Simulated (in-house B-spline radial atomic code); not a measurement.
Total energies of neutral atoms against the large-Z expansion E = -0.768745 Z^(7/3) + Z²/2 - 0.269900 Z^(5/3) hartree (Thomas-Fermi, Scott, and Dirac-Schwinger terms). The Hartree-Fock values are computed with a radial B-spline atomic code at the basis-set limit: non-relativistic, point nucleus, average of the ground configuration.

```json
{"atom": "Ir", "Thomas-Fermi": "-19390.72", "three terms": "-16802.37", "Hartree-Fock": "-16806.039", "three terms less HF": "3.67"}
{"atom": "Pt", "Thomas-Fermi": "-19983.42", "three terms": "-17325.74", "Hartree-Fock": "-17331.066", "three terms less HF": "5.33"}
{"atom": "Au", "Thomas-Fermi": "-20586.33", "three terms": "-17858.39", "Hartree-Fock": "-17865.400", "three terms less HF": "7.01"}
{"atom": "Hg", "Thomas-Fermi": "-21199.50", "three terms": "-18400.38", "Hartree-Fock": "-18408.991", "three terms less HF": "8.61"}
{"atom": "Tl", "Thomas-Fermi": "-21822.98", "three terms": "-18951.75", "Hartree-Fock": "-18961.825", "three terms less HF": "10.08"}
{"atom": "Pb", "Thomas-Fermi": "-22456.80", "three terms": "-19512.53", "Hartree-Fock": "?", "three terms less HF": "?"}
{"atom": "Bi", "Thomas-Fermi": "-23101.02", "three terms": "-20082.77", "Hartree-Fock": "-20095.530", "three terms less HF": "12.76"}
{"atom": "Po", "Thomas-Fermi": "-23755.67", "three terms": "-20662.52", "Hartree-Fock": "-20676.481", "three terms less HF": "13.96"}
{"atom": "At", "Thomas-Fermi": "-24420.79", "three terms": "-21251.80", "Hartree-Fock": "-21266.882", "three terms less HF": "15.08"}
{"atom": "Rn", "Thomas-Fermi": "-25096.43", "three terms": "-21850.67", "Hartree-Fock": "?", "three terms less HF": "?"}
{"atom": "Fr", "Thomas-Fermi": "-25782.63", "three terms": "-22459.17", "Hartree-Fock": "-22475.859", "three terms less HF": "16.69"}
{"atom": "Ra", "Thomas-Fermi": "-26479.42", "three terms": "-23077.33", "Hartree-Fock": "-23094.304", "three terms less HF": "16.98"}
{"atom": "Ac", "Thomas-Fermi": "-27186.86", "three terms": "-23705.19", "Hartree-Fock": "-23722.192", "three terms less HF": "17.00"}
{"atom": "Th", "Thomas-Fermi": "-27904.97", "three terms": "-24342.80", "Hartree-Fock": "-24359.601", "three terms less HF": "16.80"}
{"atom": "Pa", "Thomas-Fermi": "-28633.79", "three terms": "-24990.20", "Hartree-Fock": "-25007.050", "three terms less HF": "16.85"}
```

What is the Hartree-Fock energy of Rn?

-21866.772 hartree; the three-term formula lies 16.10 hartree (0.07 %) above it.

What is the Hartree-Fock energy of Pb?

-19523.991 hartree; the three-term formula lies 11.46 hartree (0.06 %) above it.

How good is each level?

Over these atoms Thomas-Fermi alone overbinds by 14.5 to 15.4 %, and the three-term formula is within 0.08 %; what remains oscillates with the shell structure.

Run times: 15 timed runs behind this took 0.1 to 0.18 s of wall time each (median 0.11 s), on one thread (processor not recorded).
